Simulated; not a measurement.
A set of 12 reactions (carbene extrusion), with CCSD(T)/CBS values in kJ/mol:

| reaction | ΔE |
| --- | --- |
| `C=NC(=N)OC` → `[CH2]` (triplet) + `C=NC(=N)O` | 391.7 |
| `[CH3][GeH2][CH]=[Se]` → `[GeH3][CH]=[Se]` + `[CH2]` (triplet) | 473.5 |
| `C/N=C/O` → `[CH2]` (triplet) + `N=CO` | 410.2 |
| `C[Se][SiH2]S` → `[CH2]` (triplet) + `S[SiH2][SeH]` | 436.6 |
| `C/C(F)=C(\F)C(F)(F)F` → `F/C=C(\F)C(F)(F)F` + `[CH2]` (triplet) | 453.5 |
| `NBC(F)F` → `F[C]F` + `BN` | 267.7 |
| `FCC(F)(CF)CF` → `FCC(F)CF` + `[CH]F` | 381.2 |
| `FC(F)([SiH3])Cl` → `F[C]F` + `[SiH3]Cl` | 97.9 |
| `CC1CCCS1` → `C1CCSC1` + `[CH2]` (triplet) | 444.7 |
| `[CH3][GeH2][CH3]` → `[CH3][GeH3]` + `[CH2]` (triplet) | 466.7 |
| `NC[SiH2][AlH2]` → `[CH2]` (triplet) + `N[SiH2][AlH2]` | 341.8 |
| `[CH3][Al]([F])[GeH3]` → `[F][AlH][GeH3]` + `[CH2]` (triplet) | 485.8 |

Program: an electronic-structure code. Geometries: PBE0-D4/def2-TZVP. ΔE: electronic, gas phase. CCSD(T)/CBS adds triple-zeta CCSD(T) − MP2 to the extrapolated MP2 energy (def2 sets, frozen cores). This one scheme is used for every species. Double bonds are as drawn, so ΔE can hold a change between cis and trans. DFT in def2-TZVPP. B3LYP here is the variant with VWN-RPA as its local correlation; programs differ in this. Triplets are unrestricted, without spin–orbit coupling. For Ge, Se outer-core shells are correlated without core-valence functions, which leaves a few kJ/mol of doubt a bond. Scalar relativity is left out up to krypton. Each species was taken in one conformer, which may not be the lowest.

**Question.** Give the mean, mean absolute and largest difference (level minus CCSD(T)/CBS, kJ/mol) for: PBE0-D4, B3LYP-D4, ωB97X-V, ωB97M-V, B2PLYP, r2SCAN, PBE0, HF/def2-TZVPP, MP2/def2-TZVPP, SCS-MP2/def2-TZVPP, CCSD/def2-TZVPP, HF/def2-QZVPP, MP2/def2-QZVPP, MP2/CBS(def2). (Estimate.)

**Answer.** The calculation gave: 
| level | mean | mean absolute | largest |
| --- | --- | --- | --- |
| PBE0-D4 | 3.4 | 7.3 | 22.5 |
| B3LYP-D4 | -5.4 | 6.1 | -10.9 |
| ωB97X-V | 8.9 | 8.9 | 14.0 |
| ωB97M-V | 1.0 | 2.5 | -5.7 |
| B2PLYP | -8.5 | 8.5 | -12.9 |
| r2SCAN | -13.9 | 21.5 | -26.8 |
| PBE0 | -2.5 | 9.3 | 15.5 |
| HF/def2-TZVPP | -124.3 | 124.3 | -154.6 |
| MP2/def2-TZVPP | 5.5 | 5.8 | 22.4 |
| SCS-MP2/def2-TZVPP | 1.7 | 2.4 | 4.3 |
| CCSD/def2-TZVPP | -19.1 | 19.1 | -24.3 |
| HF/def2-QZVPP | -124.8 | 124.8 | -154.9 |
| MP2/def2-QZVPP | 10.8 | 10.8 | 24.3 |
| MP2/CBS(def2) | 15.1 | 15.1 | 26.6 |

The largest T1 diagnostic in the set is 0.018, for `[CH]F` (customary mark 0.02).

CCSD(T)/CBS is a level of theory with its own doubt, and the functionals carry their triple-zeta basis error, so these figures describe this set and don't rank the functionals.

Wall times of runs on species here (3 to 16 atoms): PBE0-D4/def2-TZVPP single point (27 runs), 0.5 to 15 s each on 2 to 8 threads, plus one NVIDIA H100 GPU for 3 of the runs; B97M-V/def2-TZVPP single point (23 runs), 1.1 to 17 s each on 2 to 8 threads, plus one NVIDIA H100 GPU for 3 of the runs; MP2/def2-QZVPP single point (20 runs), 4.5 to 41 s each on 2 to 8 threads, plus one NVIDIA H100 GPU for 3 of the runs; PBE0-D4/def2-TZVP vibrational analysis (23 runs), 1.9 s to 4.2 min each on 2 to 8 threads, plus one NVIDIA H100 GPU for 3 of the runs. They ran on various AMD EPYC, Arm Neoverse and Intel Xeon processors (where recorded). Some hosts and some GPUs were shared with other jobs. The program was a development build.
